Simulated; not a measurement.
Reactions of CH₄OSZn (`C[S][Zn][OH]`).

Gas-phase electronic energies from the program, PBE0-D4/def2-TZVP geometries. CCSD(T)/CBS is the MP2 limit (def2-TZVPP, def2-QZVPP) plus CCSD(T) − MP2 in def2-TZVPP, frozen cores. This one scheme is used for every species, atoms too. Functionals use def2-TZVPP. No spin–orbit coupling; open shells (•) take unrestricted orbitals. Spin–orbit coupling would lower the free atoms: a little for C, O, S. Bonds to Zn are less sure, by a few kJ/mol each and by 10 to 20 or more in all where they break to atoms, as the def2 sets lack core-valence functions. Scalar relativity is left out up to krypton. One conformer a species, not always the lowest.

```json
{"reaction": "`C[S][Zn][OH]` + H₂S → `[OH][Zn][SH]` + CH₃SH", "HF/CBS(def2) (kcal/mol)": "-4.4", "B2PLYP (kcal/mol)": "-3.1", "ωB97X-V (kcal/mol)": "-3.2", "PBE-D4 (kcal/mol)": "-2.5"}
{"reaction": "`C[S][Zn][OH]` + `CCCCl` → `[OH][Zn][CH2]Cl` + `CCSC`", "HF/CBS(def2) (kcal/mol)": "30.4", "B2PLYP (kcal/mol)": "25.6", "ωB97X-V (kcal/mol)": "25.6", "PBE-D4 (kcal/mol)": "24.3"}
{"reaction": "`C[S][Zn][OH]` + H₂ → `C[S][ZnH]` + H₂O", "HF/CBS(def2) (kcal/mol)": "1.5", "B2PLYP (kcal/mol)": "4.6", "ωB97X-V (kcal/mol)": "3.9", "PBE-D4 (kcal/mol)": "4.0"}
{"reaction": "`C[S][Zn][OH]` → C• + 4 H• + O• + S• + Zn (atom)", "HF/CBS(def2) (kcal/mol)": "431.2", "B2PLYP (kcal/mol)": "604.0", "ωB97X-V (kcal/mol)": "617.3", "PBE-D4 (kcal/mol)": "625.3"}
{"reaction": "`C[S][Zn][OH]` + CH₃OH → `C[O][Zn][OH]` + CH₃SH", "HF/CBS(def2) (kcal/mol)": "13.2", "B2PLYP (kcal/mol)": "12.5", "ωB97X-V (kcal/mol)": "12.9", "PBE-D4 (kcal/mol)": "14.2"}
{"reaction": "`C[S][Zn][OH]` + `CC(=N)[SiH3]` → `C/N=C(\\C)[SiH3]` + `[OH][Zn][SH]`", "HF/CBS(def2) (kcal/mol)": "0.4", "B2PLYP (kcal/mol)": "0.6", "ωB97X-V (kcal/mol)": "0.1", "PBE-D4 (kcal/mol)": "1.0"}
{"reaction": "`C[S][Zn][OH]` + silanol → `[OH][Zn][O][SiH3]` + CH₃SH", "HF/CBS(def2) (kcal/mol)": "3.2", "B2PLYP (kcal/mol)": "5.2", "ωB97X-V (kcal/mol)": "5.4", "PBE-D4 (kcal/mol)": "8.4"}
{"reaction": "`C[S][Zn][OH]` + `CO[SiH](C)Cl` → `C[S][Zn][Cl]` + `CO[SiH](C)O`", "HF/CBS(def2) (kcal/mol)": "-29.2", "B2PLYP (kcal/mol)": "-22.2", "ωB97X-V (kcal/mol)": "-22.2", "PBE-D4 (kcal/mol)": "-19.5"}
{"reaction": "`C[S][Zn][OH]` + H–F → `C[S][Zn][F]` + H₂O", "HF/CBS(def2) (kcal/mol)": "-12.1", "B2PLYP (kcal/mol)": "-8.2", "ωB97X-V (kcal/mol)": "-8.9", "PBE-D4 (kcal/mol)": "-7.9"}
{"reaction": "`C[S][Zn][OH]` + `CS[Si]N` → `C[S][Zn][S]C` + `N[Si]O`", "HF/CBS(def2) (kcal/mol)": "-21.5", "B2PLYP (kcal/mol)": "-17.1", "ωB97X-V (kcal/mol)": "-17.2", "PBE-D4 (kcal/mol)": "-14.5"}
```

Question: Give the CCSD(T)/CBS values in the same order. (Estimate.)

Answer: the program gave: -3.0, 26.3, 5.2, 616.3, 13.9, 0.4, 5.9, -22.4, -8.1, -16.8 kcal/mol.

Largest T1 diagnostic: 0.017, for Zn (atom).

Wall times of runs on species here (2 to 14 atoms): PBE-D4/def2-TZVPP single point (24 runs), 0.1 to 15 s each on 2 to 4 threads, plus one NVIDIA H100 GPU for 2 of the runs; CCSD(T)/def2-QZVPP single point (7 runs), 0.15 to 87 s each on 2 to 4 threads, plus one NVIDIA H100 GPU for one of the runs; MP2/def2-QZVPP single point (8 runs), 4.3 to 43 s each on 2 to 4 threads, plus one NVIDIA H100 GPU for one of the runs; PBE0-D4/def2-TZVP vibrational analysis (21 runs), 0.15 s to 3.3 min each on 2 to 4 threads, plus one NVIDIA H100 GPU for one of the runs. They ran on various AMD EPYC, Arm Neoverse and Intel Xeon processors (where recorded). Some hosts and some GPUs were shared, and the program was a development build.
